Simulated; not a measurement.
Reaction (cleavage of the Si–Al bond): `[SiH3]C[O][AlH][SiH3]` + `CC(C)S` → `CC(C)S[SiH3]` + `[AlH2][O]C[SiH3]`

Calculated with an electronic-structure code (gas phase, PBE0-D4/def2-TZVP geometries, no zero-point term in ΔE). CCSD(T)/CBS adds triple-zeta CCSD(T) − MP2 to the extrapolated MP2 energy (def2 sets, frozen cores). Functionals use def2-TZVPP. B3LYP here is the variant with VWN-RPA as its local correlation; programs differ in this. Each species was taken in one conformer, which may not be the lowest.

```json
{"level": "r2SCAN-D4", "ΔE (kJ/mol)": "-44.8", "difference from CCSD(T)/CBS": "3.1"}
{"level": "ωB97X-V", "ΔE (kJ/mol)": "-45.7", "difference from CCSD(T)/CBS": "2.2"}
{"level": "B2PLYP", "ΔE (kJ/mol)": "-48.7", "difference from CCSD(T)/CBS": "-0.8"}
{"level": "PBE0", "ΔE (kJ/mol)": "-38.2", "difference from CCSD(T)/CBS": "9.7"}
{"level": "B3LYP", "ΔE (kJ/mol)": "-43.4", "difference from CCSD(T)/CBS": "4.5"}
{"level": "HF/def2-TZVPP", "ΔE (kJ/mol)": "-53.4", "difference from CCSD(T)/CBS": "-5.5"}
{"level": "SCS-MP2/def2-TZVPP", "ΔE (kJ/mol)": "-55.1", "difference from CCSD(T)/CBS": "-7.2"}
{"level": "CCSD(T)/def2-TZVPP", "ΔE (kJ/mol)": "-44.5", "difference from CCSD(T)/CBS": "3.4"}
{"level": "HF/def2-QZVPP", "ΔE (kJ/mol)": "-54.0", "difference from CCSD(T)/CBS": "-6.1"}
{"level": "MP2/def2-QZVPP", "ΔE (kJ/mol)": "-59.3", "difference from CCSD(T)/CBS": "-11.4"}
{"level": "CCSD(T)/CBS", "ΔE (kJ/mol)": "-47.9", "difference from CCSD(T)/CBS": "0"}
```

Largest T1 diagnostic among the species: 0.014.

From PBE to PBE0 (25 % exact exchange), in def2-TZVPP and without D4, ΔE moves by −4.2 kJ/mol. The D4 term adds −3.2 kJ/mol with B3LYP and −1.4 kJ/mol with PBE0; it sums over pairs of atoms, weighted by their polarisabilities, and B3LYP, whose exchange is more repulsive, gets the larger term.

CCSD(T)/CBS has its own doubt, a few kJ/mol and more with outer-core shells, so smaller differences from it don't rank the levels.

Wall times of runs on species here (11 to 15 atoms): PBE0-D4/def2-TZVPP single point (4 runs), 1.8 to 4.9 s each on 2 to 4 threads, plus one NVIDIA H100 GPU for one of the runs; CCSD(T)/def2-TZVPP single point (4 runs), 4.7 s to 18 min each on 2 to 4 threads, plus one NVIDIA H100 GPU for one of the runs. They ran on various AMD EPYC and Arm Neoverse processors (where recorded). Some hosts and some GPUs were shared with other jobs. The program was a development build.
